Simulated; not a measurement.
The numbers below are computed, except where a source is named.
Cf+, configuration [Rn] 5f10 7s1.

Level of theory: Dirac Kohn-Sham, PBEsol, spin-unpolarised, spherical densities, point nucleus; open shells are shared between the two j in proportion to 2j + 1 (a radial shooting solver on a logarithmic mesh with Libxc functionals).

Energy parts (eV):
total: -900726.37
kinetic: 1150489.72
electron-nucleus: -2368937.42
Hartree: 332191.68
exchange-correlation: -14470.35

Orbitals (lengths in bohr, moments of r in powers of bohr; <r^-3> diverges for s and p1/2; r(max) is where P^2 peaks; r(90%) holds 90 % of the orbital's charge):
orbital,occ.,eigenvalue (eV),<r^-3>,r(max),r(90%),<r^2>,small-component weight
1s1/2,2,-135417.9,-,0.007184,0.0231,0.0002171,1.48e-01
2s1/2,2,-25920.25,-,0.04390,0.0813,0.003166,3.54e-02
2p1/2,2,-25032.38,-,0.03074,0.0700,0.002151,3.56e-02
2p3/2,4,-19761.73,44550,0.04050,0.0848,0.003310,2.92e-02
3s1/2,2,-6676.065,-,0.1244,0.198,0.02056,1.23e-02
3p1/2,2,-6274.728,-,0.1148,0.190,0.01836,1.22e-02
3p3/2,4,-5040.041,11360,0.1340,0.217,0.02441,1.03e-02
3d3/2,4,-4425.217,2036,0.1025,0.193,0.01816,1.02e-02
3d5/2,6,-4184.694,1506,0.1075,0.201,0.01975,9.79e-03
4s1/2,2,-1765.703,-,0.2761,0.413,0.09410,4.56e-03
4p1/2,2,-1582.066,-,0.2716,0.415,0.09318,4.46e-03
4p3/2,4,-1249.906,3105,0.3082,0.468,0.1193,3.73e-03
4d3/2,4,-964.1891,529.5,0.2949,0.471,0.1167,3.52e-03
4d5/2,6,-904.6763,380.2,0.3051,0.486,0.1247,3.35e-03
4f5/2,6,-528.1213,97.57,0.2556,0.482,0.1142,3.01e-03
4f7/2,8,-511.8101,90.50,0.2600,0.489,0.1180,2.94e-03
5s1/2,2,-406.9386,-,0.5641,0.831,0.3886,1.56e-03
5p1/2,2,-332.3961,-,0.5769,0.865,0.4164,1.46e-03
5p3/2,4,-247.8030,786.1,0.6505,0.980,0.5341,1.19e-03
5d3/2,4,-139.8718,114.0,0.6915,1.10,0.6531,9.74e-04
5d5/2,6,-127.3293,80.26,0.7149,1.14,0.7024,9.15e-04
6s1/2,2,-62.7151,-,1.188,1.86,1.903,3.74e-04
6p1/2,2,-40.8925,-,1.291,2.11,2.400,2.96e-04
6p3/2,4,-27.9204,111.1,1.509,2.53,3.406,2.07e-04
5f5/2,4.28571,-11.4888,10.28,0.8641,1.90,1.719,4.60e-04
5f7/2,5.71429,-9.8695,9.137,0.8827,2.00,1.885,4.33e-04
7s1/2,1,-9.3640,-,3.099,5.17,14.26,4.64e-05

The highest occupied level is 7s1/2 at -9.364 eV. The density falls to 0.001 e/bohr^3 at r = 4.42 bohr. Summed over all electrons, <r^2> = 69.28 bohr^2, which gives a Langevin (diamagnetic) susceptibility term of -54.9 x 10^-6 cm^3/mol. For comparison, the ionisation energy in NIST's Atomic Spectra Database is 12.0 eV (semi-empirical). In exact Kohn-Sham theory the highest level is minus the ionisation energy, but local and semilocal functionals leave it too shallow, through self-interaction and a potential that decays too fast; potentials with the right tail come closer.

Beside tabulated values, note that spin-unpolarised runs miss the spin-polarisation part of the exchange energy of open shells.

Cost: the run behind this needed 0.23 s of wall time on one thread (processor not recorded).
